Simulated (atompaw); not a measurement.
## Scattering properties, PAW (atompaw) potential for In

* Element: In
* Generator: atompaw 4.2.0.5
* Type: PAW
* Functional: PBE
* Relativity: scalar-relativistic
* Frozen core: [Kr]
* Valence charge: 13
* Reference configuration: 4d10 5s2 5p1
* Partial waves: 5s (bound): rc 2.40 bohr; 5s channel at 0.9 Ry: rc 2.40 bohr; 5p (bound): rc 3.00 bohr; 5p channel at 2.5 Ry: rc 3.00 bohr; 4d (bound): rc 1.70 bohr; 4d channel at -0.85 Ry: rc 1.70 bohr
* Local potential: bessel scheme, radius 2.70 bohr
* Core correction: smooth core density matched at 2.48 bohr
* Augmentation charge: sinc compensation charge, radius 2.95 bohr; PAW radius 3.00 bohr; waves and projectors: custom rrkj gramschmidtortho

The phase is arctan(r·u′/u) with u = r·R(r), unwrapped; energies in Ry, scanned from -3 to 5 Ry. A pole is an energy at which the radial function vanishes at the test radius. The pseudo phase is shifted by a multiple of π to meet the all-electron one at the reference energy, and phase errors are pseudo minus all-electron; the curves can meet again beyond the range given. Levels narrower than the energy grid can be missing from the lists of poles.

```
channel  radius (bohr)  reference energy (Ry)  poles, all-electron  poles, pseudo  unbroken range about the reference energy with phases within 0.05 rad  phase error 1 Ry above the reference energy (rad)
      s           3.00                  -0.60                 0.23           0.23                                                        the whole range                                             -0.000
      p           3.00                  -0.19                 1.23           1.23                                                              below 3.6                                             -0.001
      d           3.00                  -1.37          -1.32, 3.06    -1.32, 3.19                                                              below 4.6                                             +0.000
```

Phases in the p channel:

| E (Ry) | all-electron | pseudo |
| --- | --- | --- |
| -3.00 | 1.359 | 1.358 |
| -2.52 | 1.335 | 1.333 |
| -2.04 | 1.299 | 1.298 |
| -1.56 | 1.243 | 1.242 |
| -1.08 | 1.135 | 1.134 |
| -0.60 | 0.841 | 0.840 |
| -0.12 | -0.367 | -0.368 |
| 0.36 | -1.259 | -1.260 |
| 0.84 | -1.484 | -1.484 |
| 1.32 | -1.587 | -1.587 |
| 1.80 | -1.659 | -1.659 |
| 2.28 | -1.729 | -1.729 |
| 2.76 | -1.822 | -1.822 |
| 3.24 | -1.996 | -2.002 |
| 3.72 | -2.530 | -2.609 |
| 4.20 | -3.836 | -3.987 |
| 4.68 | -4.341 | -4.419 |

The atompaw run behind this took 2.8 s of wall time on one thread (processor not recorded).
